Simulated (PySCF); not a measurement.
Cartesian coordinates in Å; atom numbers follow the order of the lines, from 1:
```xyz
14

F     2.420    1.472   -0.389
C     1.293    0.772   -0.259
C     0.085    1.347   -0.362
F    -0.058    2.643   -0.625
C    -1.160    0.524   -0.315
C    -0.972   -0.714    0.558
C     0.348   -1.390    0.319
C     1.419   -0.660   -0.034
H    -1.431    0.234   -1.350
H    -1.987    1.145    0.061
H    -1.810   -1.411    0.409
H    -1.009   -0.417    1.626
H     0.446   -2.462    0.508
H     2.412   -1.098   -0.156
```

Geometry: PBE0-D3(BJ)/def2-SVP; GIAO shifts from PySCF 2.14.0 with density-fitted response routines, gas phase, non-relativistic, averaged over equivalent atoms.

At B3LYP/pcSseg-1 (166 basis functions, 34 s wall time on 1 thread of an Arm Neoverse N1, shared host):
```tsv
atoms	δ (ppm)
F4	-136.8
F1	-157.2
C3	152.3
C2	149.5
C8	130.8
C7	130.5
C5	28.4
C6	27.9
H14	5.95
H13	5.58
H9/H10	2.38
H11/H12	2.22
```

δ = σ(ref) − σ, references computed at the same level: CFCl3 for 19F (171.94 ppm); TMS for 13C (179.24 ppm) and 1H (31.38 ppm).

Estimate the result of repeating the calculation with PBE0/pcSseg-1.

Results:


```csv
atoms,δ at PBE0/pcSseg-1,change
F4,-135.1,+1.7
F1,-155.0,+2.2
C3,150.3,-2.0
C2,147.5,-2.0
C8,130.4,-0.4
C7,129.9,-0.6
C5,27.1,-1.3
C6,26.8,-1.1
H14,6.06,+0.11
H13,5.66,+0.08
H9/H10,2.39,+0.01
H11/H12,2.23,+0.01
```

Scale: 19F (σ = 177.25 ppm) against CFCl3; 13C (σ = 184.41 ppm) and 1H (σ = 31.27 ppm) against TMS (reference shieldings calculated alike).

The largest change is at F1 (vinylic fluorine). Cost: 166 basis functions, 36 s wall time on 1 thread of an Arm Neoverse N1, shared host. The order of the carbon signals is the same at both levels.

Unscaled 19F shifts against computed CFCl3 carry errors that often reach 10 to 50 ppm.
